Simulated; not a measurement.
The numbers below are computed, except where a source is named.
Fm III, configuration [Rn] 5f12.

Level of theory: scalar-relativistic Kohn-Sham, PBE, spin-polarised, spherical densities, finite nucleus; open shells are filled with parallel spins first (spin-orbit coupling, left out, can overturn this in heavy ions); Fermi nuclear charge, rms radius 5.89 fm (estimated from 0.836 A^(1/3) + 0.57 fm) (a radial shooting solver on a logarithmic mesh with Libxc functionals).

Energy parts (Ry):
part                        energy
total                  -69384.0930
kinetic                 84771.8501
electron-nucleus      -178479.6472
Hartree                 25423.9088
exchange-correlation    -1100.2047

Orbitals (lengths in bohr, moments of r in powers of bohr; r(max) is where P^2 peaks; r(90%) holds 90 % of the orbital's charge):
orbital	occ.	eigenvalue (Ry)	r(max)	r(90%)	<r^2>
1s down	1	-10478.99	0.006920	0.0225	0.0002050
1s up	1	-10478.99	0.006920	0.0225	0.0002050
2s up	1	-2025.815	0.04225	0.0790	0.003027
2s down	1	-2025.815	0.04225	0.0790	0.003026
2p up	3	-1628.776	0.03708	0.0789	0.002844
2p down	3	-1628.775	0.03708	0.0789	0.002844
3s up	1	-525.5069	0.1203	0.191	0.01943
3s down	1	-525.4862	0.1203	0.191	0.01943
3p up	3	-417.3491	0.1253	0.204	0.02161
3p down	3	-417.3270	0.1253	0.204	0.02161
3d up	5	-335.2457	0.1029	0.193	0.01814
3d down	5	-335.2282	0.1029	0.193	0.01814
4s up	1	-140.8453	0.2669	0.399	0.08807
4s down	1	-140.8322	0.2669	0.399	0.08808
4p up	3	-105.6338	0.2895	0.439	0.1054
4p down	3	-105.6232	0.2895	0.439	0.1054
4d up	5	-74.35188	0.2919	0.464	0.1139
4d down	5	-74.33983	0.2919	0.464	0.1139
4f up	7	-42.71828	0.2496	0.467	0.1078
4f down	7	-42.69870	0.2497	0.467	0.1077
5s up	1	-33.13197	0.5432	0.799	0.3594
5s down	1	-33.07089	0.5430	0.798	0.3590
5p up	3	-21.85250	0.6085	0.913	0.4648
5p down	3	-21.77476	0.6082	0.913	0.4641
5d up	5	-11.15649	0.6783	1.08	0.6279
5d down	5	-11.06695	0.6778	1.08	0.6273
6s up	1	-5.51868	1.140	1.78	1.750
6s down	1	-5.44214	1.141	1.79	1.761
6p up	3	-2.93878	1.394	2.31	2.856
6p down	3	-2.88597	1.398	2.33	2.891
5f up	7	-1.48770	0.8249	1.78	1.502
5f down	5	-1.40340	0.8247	1.81	1.543

The highest occupied level is 5f down at -19.094 eV. Summed over all electrons, <r^2> = 52.59 bohr^2, which gives a Langevin (diamagnetic) susceptibility term of -41.7 x 10^-6 cm^3/mol. The spin density at the nucleus is -6.64 e/bohr^3 (1s 0.01, 2s -1.44, 3s -10.44, 4s 9.86, 5s -33.34, 6s 28.71). The density falls to 0.001 e/bohr^3 at r = 3.50 bohr. For comparison, the ionisation energy in NIST's Atomic Spectra Database is 23.2 eV (semi-empirical). In exact Kohn-Sham theory the highest level is minus the ionisation energy, but local and semilocal functionals leave it too shallow, through self-interaction and a potential that decays too fast; potentials with the right tail come closer.

Run time: the run behind this needed 0.38 s of wall time on one thread (processor not recorded).
